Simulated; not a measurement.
Values are calculated unless marked as measured or tabulated.
Lr94+, configuration [He] 2s2 2p5.

Level of theory: scalar-relativistic Kohn-Sham, PBE, spin-polarised, spherical densities, finite nucleus; open shells are filled with parallel spins first (spin-orbit coupling, left out, can overturn this in heavy ions); Fermi nuclear charge, rms radius 5.95 fm (estimated from 0.836 A^(1/3) + 0.57 fm) (a radial shooting solver on a logarithmic mesh with Libxc functionals).

Energy parts (Ry):
| part | energy |
|---|---|
| total | -44812.9292 |
| kinetic | 61011.2957 |
| electron-nucleus | -107514.7833 |
| Hartree | 2087.1033 |
| exchange-correlation | -396.5450 |

Orbitals (lengths in bohr, moments of r in powers of bohr; r(90%) holds 90 % of the orbital's charge):
orbital  occ.  eigenvalue (Ry)  r(90%)      <r^2>      <r>
1s up       1        -12128.47  0.0214  0.0001863  0.01141
1s down     1        -12126.87  0.0214  0.0001863  0.01141
2s up       1        -2982.954  0.0740   0.002661  0.04719
2s down     1        -2980.198  0.0741   0.002663  0.04720
2p up       3        -2525.314  0.0741   0.002516  0.04532
2p down     2        -2522.288  0.0742   0.002519  0.04534
3s up       0        -1226.599   0.168    0.01509   0.1148
3s down     0        -1225.772   0.168    0.01510   0.1148
3p up       0        -1094.360   0.176    0.01618   0.1181
3p down     0        -1093.507   0.176    0.01620   0.1182

The highest occupied level is 2p down at -34317 eV. Spin moment in Bohr magnetons: 1. The electron density at the nucleus is 1.712e+07 e/bohr^3 (large components only). For comparison, the ionisation energy in NIST's Atomic Spectra Database is 32900 eV (theoretical). In exact Kohn-Sham theory the highest level is minus the ionisation energy, but local and semilocal functionals leave it too shallow, through self-interaction and a potential that decays too fast; potentials with the right tail come closer. The density falls to 0.001 e/bohr^3 at r = 0.22 bohr. Summed over all electrons, <r^2> = 0.01828 bohr^2, which gives a Langevin (diamagnetic) susceptibility term of -0.0145 x 10^-6 cm^3/mol. The spin density at the nucleus is -878 e/bohr^3 (1s -1910, 2s 1032).

The calculation behind this took 0.1 s of wall time on one thread (processor not recorded).
